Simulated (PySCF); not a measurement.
I2Pb, charge +2, triplet, at the geometry of the source list (a state made from the parent by changing its charge; the spin is typed, not shown lowest) (core potentials on I, Pb).

Here is a job for PySCF.
```python
from pyscf import gto, scf, dft

mol = gto.Mole()
mol.atom = '''
    Pb   -0.000000    0.000000    1.140200
    I     1.061700   -1.857600   -0.570100
    I    -1.061700    1.857600   -0.570100
'''
mol.basis = 'def2-sv(p)'
mol.ecp = {'I': 'def2-sv(p)', 'Pb': 'def2-sv(p)'}
mol.charge = 2
mol.spin = 2
mol.verbose = 4
mol.build()

mf = dft.UKS(mol)
mf.xc = 'b3lyp'
mf.kernel()
```

Problem. Estimate the Mulliken (on the basis functions themselves) charges in atom order that PySCF with B3LYP/def2-SV(P) returns for this input.

Solution. Pb1 0.88, I2 0.56, I3 0.56

Problem. Predict the total energy from B3LYP/def2-SV(P).

Solution. -787.7854 Eh

These values belong to the state on which the SCF converged, which isn't shown to be the lowest.

Problem. Roughly what does it cost on one core?

Solution. about 10 core-seconds (a rough figure).
